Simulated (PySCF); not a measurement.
Molecule: `Nc1cccnc1`, C$_{5}$H$_{6}$N$_{2}$.

Mapped SMILES: `[NH2:1][c:2]1[cH:3][cH:4][cH:5][n:6][cH:7]1` (H(Xn): hydrogen on atom n).

Geometry PBE0-D3(BJ)/def2-SVP throughout; GIAO in PySCF, gas phase, one conformer, non-relativistic; equivalent atoms averaged; basis pcSseg-1.

**Question.** How do the shifts δ (against NH3, TMS at the same level) depend on the functional? (a selection of nuclei; ppm; last column core-seconds on shared hosts with different chips, so compare them loosely; the GGAs took longer than the global hybrids here, which isn't the general rule, and the cause wasn't traced)

**Answer.** 
```tsv
functional	kind	N6	N1	C7	C4	C3	H(C7)	H(C5)	H(C4)	H(N1)	core-s
HF	Hartree–Fock	386.1	50.1	142.6	130.8	126.5	8.32	8.23	7.16	3.02	5.7
PBE	GGA	359.3	78.0	136.9	125.8	118.7	8.00	7.97	6.76	2.97	23
KT2	GGA	334.5	72.0	128.8	118.2	111.3	7.81	7.73	6.59	2.89	22
KT3	GGA	330.8	70.9	127.5	116.9	110.4	7.78	7.75	6.59	2.92	22
PBE0	global hybrid	366.0	69.6	139.6	128.6	122.0	8.11	8.08	6.96	3.01	12
mPW1PW91	global hybrid	365.7	68.9	139.6	128.6	122.1	8.09	8.07	6.95	3.01	12
B97-2	global hybrid	355.5	67.7	136.6	125.6	119.3	8.03	8.01	6.89	3.01	12
BHandHLYP	global hybrid	379.3	63.4	142.2	131.2	125.2	8.12	8.07	6.99	3.00	13
wB97X-D	range-separated hybrid	367.0	64.3	140.6	130.0	123.3	8.12	8.10	7.01	2.99	18
```

**Question.** Which nucleus among those listed moves most, in ppm?

**Answer.** N6 (pyridine-type ring nitrogen): from 330.8 ppm with KT3 to 386.1 ppm with HF. The smallest spread is 0.13 ppm, at H(N1). Proton shifts span only some 12 ppm, so a few tenths of a ppm matter as much there as several ppm in carbon.
